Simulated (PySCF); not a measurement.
CN, charge -1, singlet, geometry from GFN2-xTB (a state made from the parent by changing its charge).

PySCF was given this input:
```python
from pyscf import gto, scf, dft

mol = gto.Mole()
mol.atom = '''
    C    -0.000000   -0.000000   -0.646241
    N     0.000000    0.000000    0.553921
'''
mol.basis = 'def2-tzvp'
mol.charge = -1
mol.spin = 0
mol.verbose = 4
mol.build()

mf = dft.RKS(mol)
mf.xc = 'camb3lyp'
mf.kernel()
```

### Question
What is the computed HOMO energy (CAMB3LYP/def2-TZVP in PySCF)?

### Answer
-2.72 eV

### Question
Estimate the nuclear repulsion energy that CAMB3LYP/def2-TZVP returns for this input.

### Answer
18.5187 Eh

### Question
What Mulliken (on the basis functions themselves) charges in atom order does CAMB3LYP/def2-TZVP give?

### Answer
C1 -0.70, N2 -0.30

### Question
Give the number of basis functions at the level CAMB3LYP/def2-TZVP.

### Answer
62

### Question
Predict the total energy from CAMB3LYP/def2-TZVP.

### Answer
-92.8463 Eh
